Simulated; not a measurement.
Rf+, 103 electrons, occupied as [Rn] 5f14 6d1 7s1.5 7p0.5 (fractional occupations, a model configuration). Calculated with a radial shooting solver on a logarithmic mesh with Libxc functionals: scalar-relativistic Kohn-Sham, LDA (Slater exchange, Perdew-Wang correlation), spin-polarised, spherical densities, point nucleus; open shells are filled with parallel spins first (spin-orbit coupling, left out, can overturn this in heavy ions).

Unscreened Slater integrals over Kohn-Sham orbitals (cm^-1). They are taken over the spin-up orbitals.

integral    value
F0(7p,7p)   47930
F2(7p,7p)   26368
F0(7p,6d)   56706
F2(7p,6d)   22376
G1(7p,6d)   15220
G3(7p,6d)   11104
F0(7p,7s)   54350
G1(7p,7s)   28542
F0(7p,5f)   62191
F2(7p,5f)  8845.3
G2(7p,5f)  2260.6
G4(7p,5f)  2005.0
F0(6d,6d)   82786
F2(6d,6d)   42973
F4(6d,6d)   28193
F0(6d,7s)   72463
G2(6d,7s)   29634
F0(6d,5f)  105450
F2(6d,5f)   29209
F4(6d,5f)   14374
G1(6d,5f)   13240
G3(6d,5f)   10373
G5(6d,5f)  7933.0
F0(7s,7s)   66596
F0(7s,5f)   84546
G3(7s,5f)  4166.6
F0(5f,5f)  212090
F2(5f,5f)  105500
F4(5f,5f)   69171
F6(5f,5f)   50926

Derived for the open shells (J is the average intra-shell exchange parameter used in DFT+U). 6d: Racah B = F2/49 - 5 F4/441 = 557.4 cm^-1, C = 35 F4/441 = 2238 cm^-1, C/B = 4.01, F4/F2 = 0.656, J = (F2 + F4)/14 = 5083 cm^-1. 7p: J = F2/5 = 5274 cm^-1.

The calculation behind this took 0.41 s (wall time) on one thread (processor not recorded).
